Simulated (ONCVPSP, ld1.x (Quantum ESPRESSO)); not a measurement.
## Hardness and transferability of assorted potentials

Generated with ld1.x 7.5 (TM, RRKJ, ultrasoft, PAW), atompaw 4.2 or ONCVPSP 4.0.1. The cutoff is in Ry: for ld1.x and atompaw files where the sum of valence levels is converged to 10 mRy in a Bessel basis, for ONCV files where the hardest occupied wave has 1 mHa per electron of residual kinetic energy. The error is the largest all-electron minus pseudo excitation energy over each file’s own four to seven test configurations (ionisations up to +4, promotions, holes and added fractions of an electron), all of which were solved. The labels leave out finer settings (local radius, basis sizes, second energies), which also bear on the numbers. Spin-polarised tests are not counted. The rows are a selection from randomly drawn settings: files with unsolved tests, undetermined cutoffs or missed reference levels are left out.

A true bound ghost makes a file unfit for plane-wave use even where its test errors are small: the radial tests pick states by their node count and pass the ghost by.

```tsv
element	potential	cutoff (Ry)	largest error (meV)	bound ghosts
Be	ONCV, LDA (Perdew-Wang 92), scalar-relativistic, rc 1.65/4.00 (sp), local smoothed, core correction yes, reference 2s1 2p1, qcut 4.4/4.1, projectors 3/2	13	+57	none
Si	TM, PBE, non-relativistic, rc 1.50/1.90 (sp), local s, core correction yes, reference 3s1.5 3p2.5	15	+75	none
Zn	ONCV, LDA (Perdew-Zunger), fully relativistic, rc 1.10/0.65/1.50 (spd), local smoothed, core correction yes, reference 3s2 3p6 3d10 4s0.5, qcut 12.4/11.2/12.1, projectors 3/2/3	510	-269	none
I	ONCV, PW91, fully relativistic, rc 1.40/1.25/1.25 (spd), local smoothed, core correction yes, reference 4s2 4p6 4d10 5s2 5p5, qcut 10.6/9.6/11.8, projectors 2/2/2	105	-126	p3/2
Cs	ONCV, Wu-Cohen, scalar-relativistic, rc 3.40/1.95/3.15 (spd), local smoothed, core correction no, reference 5s2 5p6 6s1, qcut 2.9/5.1/3.4, projectors 3/2/1	20	-266	none
Fr	ONCV, LDA (Perdew-Zunger), scalar-relativistic, rc 2.95/4.00/2.95 (spd), local d, core correction yes, reference 6s2 6p6 7s0.5 7p0.5, qcut 3.3/3.9/3.8, projectors 2/2/0	7	-0.5	none
Ra	ONCV, PBEsol, fully relativistic, rc 3.78/3.45/3.50 (spd), local smoothed, core correction yes, reference 6s2 6p6 7s1, qcut 3.3/4.4/3, projectors 2/2/2	9	-3.4	none
```

Question: Fill in the row for Fe: ONCV, PBE, fully relativistic, rc 1.35/1.10/1.70 (spd), local smoothed, core correction yes, reference 3s2 3p6 3d6 4s2, qcut 7.1/15.2/8.8, projectors 2/2/2.

Answer: cutoff 100 Ry, largest error +577 meV, bound ghosts: none.

Question: Fill in the row for S: TM, PBEsol, scalar-relativistic, rc 1.00/1.75/1.50 (spd), local p, core correction yes, reference 3s1 3p5.

Answer: cutoff 70 Ry, largest error +223 meV, bound ghosts: none.

Time and hardware: 9 timed runs behind this needed 1.8 to 10 s of wall time each (median 4.5 s), on one thread (processor not recorded).
